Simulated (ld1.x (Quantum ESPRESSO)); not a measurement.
## BP86 ultrasoft dataset for rhenium (Re), fully relativistic all-electron reference.

* Element: Re
* Generator: ld1.x (Quantum ESPRESSO) 7.5
* Type: ultrasoft
* Functional: BP86
* Relativity: fully relativistic
* Frozen core: [Xe]
* Valence charge: 21
* Reference configuration: 4f14 5d5 6s2 6p0
* Partial waves: 6s (bound): rcut 2.50, rcutus 2.90 bohr; 6s channel at 1.2 Ry: rcut 2.50, rcutus 2.90 bohr; 6p (bound, empty): rcut 3.00, rcutus 3.20 bohr; 6p channel at 0.8 Ry: rcut 3.00, rcutus 3.20 bohr; 5d (bound): rcut 2.35, rcutus 2.80 bohr; 5d channel at 0.8 Ry: rcut 2.35, rcutus 2.80 bohr; 4f (bound): rcut 0.55, rcutus 0.70 bohr; 4f channel at -2.15 Ry: rcut 0.55, rcutus 0.70 bohr
* Local potential: all-electron potential smoothed inside 1.35 bohr (lloc = -1)
* Core correction: none
* Augmentation charge: PSQ, inside the norm-conserving radii

Open shells are filled in proportion to 2j + 1 (rel_dist='average').

**Question.** Does the generator finish with these settings?

**Answer.** No. ld1.x (Quantum ESPRESSO) 7.5 stopped with "chargeps: negative rho": the spherical valence density built from the smooth waves and the augmentation charge turned negative at some radius.

Run time: the calculation behind this lasted 0.21 s of wall time on one thread (processor not recorded).
